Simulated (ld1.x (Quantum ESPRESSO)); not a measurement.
PBE ultrasoft dataset for Si (Z = 14), fully relativistic all-electron reference.

| Item | Value |
| --- | --- |
| Element | Si |
| Generator | ld1.x (Quantum ESPRESSO) 7.5 |
| Type | ultrasoft |
| Functional | PBE |
| Relativity | fully relativistic |
| Frozen core | [Ne] |
| Valence charge | 4 |
| Reference configuration | 3s2 3p1 (charge +1) |
| Partial waves | 3s (bound): rcut 1.20, rcutus 1.35 bohr; 3s channel at -0.85 Ry: rcut 1.20, rcutus 1.35 bohr; 3p (bound): rcut 1.25, rcutus 1.50 bohr; 3p channel at 0.3 Ry: rcut 1.25, rcutus 1.50 bohr; 3d channel at 0.05 Ry: rcut 1.45, rcutus 1.60 bohr; 3d channel at 1.75 Ry: rcut 1.45, rcutus 1.60 bohr |
| Local potential | all-electron potential smoothed inside 1.50 bohr (lloc = -1) |
| Core correction | a·sin(br)/r model core inside 0.65 bohr |
| Augmentation charge | PSQ, inside the norm-conserving radii |

Open shells are filled in proportion to 2j + 1 (rel_dist='average').

All-electron outer shells of the reference configuration (PBE, scalar-relativistic, ld1.x):

```csv
shell,level (eV),outermost node (bohr),outermost maximum (bohr)
3s,-19.03,0.72,1.75
3p,-11.66,0.71,2.04
```

Question: Does the generator finish with these settings?

Answer: No. ld1.x (Quantum ESPRESSO) 7.5 stopped with "chargeps: negative rho": the pseudo-density turned negative during the self-consistent test, most likely because a state had been found with a wrong node count and its wave set to zero before. Before that it printed "Warning: n=1, l=0 expected 0 nodes, found 1".

The run behind this lasted 0.47 s of wall time on one thread (processor not recorded).
